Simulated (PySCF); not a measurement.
The group X on acetyl-X is varied. Gas-phase values, no solvent. One relaxed conformer stands for each flexible species; it need not be the lowest. Strings in code marks are SMILES.

All values below come from PBE-D3(BJ)/def2-TZVP // B3LYP-D3(BJ)/def2-TZVP in PySCF 2.14.0. All candidates: neutral, multiplicity 1. Excitations are Tamm–Dancoff values on a coarser integration grid. The basis has no diffuse functions, so Rydberg states are missing or too high.

```
Item                    Value
-------------------  --------
T1 excitation (TDA)   0.97 eV
HOMO                 -5.68 eV
S1 excitation (TDA)   1.48 eV
```

Question: Identify which member has these values.
A. `C[C](=O)[GeH3]`
B. `CC(=O)C=S` (O–C–C–S torsion 180°)
C. `CSC(C)=O` (C–S–C–O torsion 0°)
D. `CC(=O)S` (O–C–S–H torsion 0°)

Answer: B, `CC(=O)C=S` (O–C–C–S torsion 180°). The others give `CSC(C)=O` (C–S–C–O torsion 0°): 4.18 eV, -6.12 eV, 4.76 eV; `C[C](=O)[GeH3]`: 2.93 eV, -5.51 eV, 3.60 eV; `CC(=O)S` (O–C–S–H torsion 0°): 4.14 eV, -6.23 eV, 4.69 eV
